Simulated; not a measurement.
The palladium ion Pd3+, 43 electrons, occupied as [Ar] 3d10 4s2 4p5.5 4d7 5s0.5 (fractional occupations, a model configuration). Method: Dirac Kohn-Sham, PBE, spin-unpolarised, spherical densities, finite nucleus; open shells are shared between the two j in proportion to 2j + 1; Fermi nuclear charge, rms radius 4.5318 fm; computed with a radial shooting solver on a logarithmic mesh with Libxc functionals.

X-ray form factor f0, the Fourier transform of the density (f0(0) = 43):

| sin(theta)/lambda (1/angstrom) | f0 (electrons) |
|---|---|
| 0.05 | 42.491 |
| 0.1 | 41.065 |
| 0.15 | 38.974 |
| 0.2 | 36.518 |
| 0.25 | 33.957 |
| 0.3 | 31.477 |
| 0.4 | 27.135 |
| 0.5 | 23.779 |
| 0.6 | 21.263 |
| 0.8 | 17.690 |
| 1 | 14.862 |
| 1.25 | 11.756 |
| 1.5 | 9.288 |
| 2 | 6.463 |

Timing: the calculation behind this needed 0.11 s of wall time on one thread (processor not recorded).
